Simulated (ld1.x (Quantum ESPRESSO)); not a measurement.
# Cd TM: all-electron and pseudo phase curves

ld1.x (Quantum ESPRESSO) 7.5 input, shortened:

```
&input
   title='Cd', zed=48., rel=1, dft='PZ', iswitch=3,
   config='[Kr] 4d10 5s2 5p0'
 /
 &inputp
   pseudotype=2, tm=.true., lloc=2,
   nlcc=.false.
 /
3
4S  1  0   2.00   0.00  1.00  1.00  0.0
4P  2  1   6.00   0.00  1.20  1.20  0.0
4D  3  2  10.00   0.00  1.20  1.20  0.0
 &test
   configts(1)='4s2 4p6 4d10 5s2 5p0'
 /
```

Occupied shells without a wave of their own: 5s. They enter only through the test configuration that unscreens the potential.

The phase is arctan(r·u′/u) with u = r·R(r), unwrapped; energies in Ry, scanned from -10 to 5 Ry. A pole is an energy at which the radial function vanishes at the test radius. The pseudo phase is shifted by a multiple of π to meet the all-electron one at the reference energy, and phase errors are pseudo minus all-electron; the curves can meet again beyond the range given. Levels narrower than the energy grid can be missing from the lists of poles.

Q: For each channel, where are the poles, and over which energies does the pseudopotential scatter like the atom?

A:

```json
{"channel": "s", "radius (bohr)": "1.30", "reference energy (Ry)": "-7.78", "poles, all-electron": "-5.34", "poles, pseudo": "-5.35", "unbroken range about the reference energy with phases within 0.05 rad": "below 4.8", "phase error 1 Ry above the reference energy (rad)": "-0.000"}
{"channel": "p", "radius (bohr)": "1.30", "reference energy (Ry)": "-4.92", "poles, all-electron": "-1.70", "poles, pseudo": "-1.72", "unbroken range about the reference energy with phases within 0.05 rad": "the whole range", "phase error 1 Ry above the reference energy (rad)": "-0.000"}
{"channel": "d", "radius (bohr)": "1.30", "reference energy (Ry)": "-0.87", "poles, all-electron": "3.93", "poles, pseudo": "3.90", "unbroken range about the reference energy with phases within 0.05 rad": "the whole range", "phase error 1 Ry above the reference energy (rad)": "-0.000"}
```

Phases in the s channel:

```csv
E (Ry),all-electron,pseudo
-10.00,0.657,0.656
-9.76,0.503,0.501
-9.52,0.300,0.297
-9.28,0.042,0.040
-9.04,-0.249,-0.251
-8.80,-0.530,-0.531
-8.56,-0.765,-0.766
-8.32,-0.947,-0.947
-8.08,-1.083,-1.083
-7.84,-1.186,-1.186
-7.60,-1.265,-1.265
-7.36,-1.327,-1.327
-7.12,-1.377,-1.377
-6.88,-1.418,-1.418
-6.64,-1.452,-1.452
-6.40,-1.481,-1.481
-6.16,-1.506,-1.506
-5.92,-1.528,-1.528
-5.68,-1.547,-1.548
-5.44,-1.564,-1.565
-5.20,-1.580,-1.580
-4.96,-1.594,-1.594
-4.72,-1.607,-1.607
-4.48,-1.619,-1.619
-4.24,-1.630,-1.631
-4.00,-1.640,-1.641
-3.76,-1.650,-1.651
-3.52,-1.659,-1.661
-3.28,-1.668,-1.669
-3.04,-1.677,-1.678
-2.80,-1.685,-1.687
-2.56,-1.693,-1.695
-2.32,-1.701,-1.703
-2.08,-1.708,-1.710
-1.84,-1.716,-1.718
-1.60,-1.723,-1.726
-1.36,-1.731,-1.733
-1.12,-1.738,-1.741
-0.88,-1.745,-1.748
-0.64,-1.752,-1.756
-0.40,-1.760,-1.764
-0.16,-1.767,-1.772
0.08,-1.775,-1.780
0.32,-1.782,-1.788
0.56,-1.790,-1.796
0.80,-1.798,-1.805
1.04,-1.806,-1.814
1.28,-1.815,-1.823
1.52,-1.824,-1.833
1.76,-1.833,-1.843
2.00,-1.842,-1.853
2.24,-1.852,-1.865
2.48,-1.862,-1.876
2.72,-1.873,-1.889
2.96,-1.884,-1.902
3.20,-1.896,-1.916
3.44,-1.909,-1.931
3.68,-1.922,-1.948
3.92,-1.937,-1.966
4.16,-1.952,-1.985
4.40,-1.968,-2.006
4.64,-1.986,-2.030
4.88,-2.005,-2.055
```

Timing: the calculation behind this needed 5.6 s on one thread (processor not recorded).
